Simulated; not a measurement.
Input (SVWN5/def2-TZVPD):

Input:
```yaml
crystal:
  periodic: [false, false, false]
  atoms:
    - {symbol: Ge, position_ang: [-0.13787901, -0.70653447, -0.11847276]}
    - {symbol: O, position_ang: [1.70995650, -0.50860189, -0.37761207]}
    - {symbol: Cl, position_ang: [-0.66448713, 1.62851734, 0.29063880]}
    - {symbol: H, position_ang: [-0.04865765, -0.97579602, 1.49866258]}
    - {symbol: H, position_ang: [2.07741535, -0.03108058, 0.37250271]}
basis:
  gaussian:
    orbitals: def2-TZVPD
hamiltonian:
  xc: {name: SVWN5}
total_charge: -1
output: {forces: true}
```

Output:

```
WARN dft: RAYON_NUM_THREADS=1 ignored (pool sized by the plan → 1); use --threads N
Functional definition: SVWN5
integrals: 0.08 GiB planned
939 factors; their error is unknown
mean field: 0.53 GiB planned
mean field evaluation 1: about -70982.6090 eV, gradient 3.8e1 eV
mean field evaluation 2: about -70975.3390 eV, gradient 7.7e1 eV
mean field evaluation 4: about -70984.3883 eV, gradient 2.5e0 eV
mean field evaluation 8: about -70984.3906 eV, gradient 2.0e-1 eV
mean field evaluation 16: about -70984.3907 eV, gradient 3.8e-5 eV
mean field -70984.39068860 eV, -2608.6282428578 hartree, gradient 3.8e-5 eV, S^2 0.000000; 0 other end points of the search recorded, 0 dependent functions left out
the calculation of the forces begins
reference -70984.39073268 eV, -2608.6282444777 hartree; 30, 30 occupied and 128, 128 virtual orbitals, 939 factors
Total energy: -70984.39073268 eV, -2608.6282444777 hartree
Atom 0 at    -0.137879    -0.706534    -0.118473 Å, force     0.271685     0.389804     0.031106 eV/Å
Atom 1 at     1.709957    -0.508602    -0.377612 Å, force    -0.569660    -0.284239    -0.396504 eV/Å
Atom 2 at    -0.664487     1.628517     0.290639 Å, force     0.112121    -0.420141    -0.049285 eV/Å
Atom 3 at    -0.048658    -0.975796     1.498663 Å, force     0.013427     0.061614    -0.041361 eV/Å
Atom 4 at     2.077415    -0.031081     0.372503 Å, force     0.172426     0.252961     0.456044 eV/Å
Dipole moment:     0.075417    -0.245700     0.080888 e Å
```
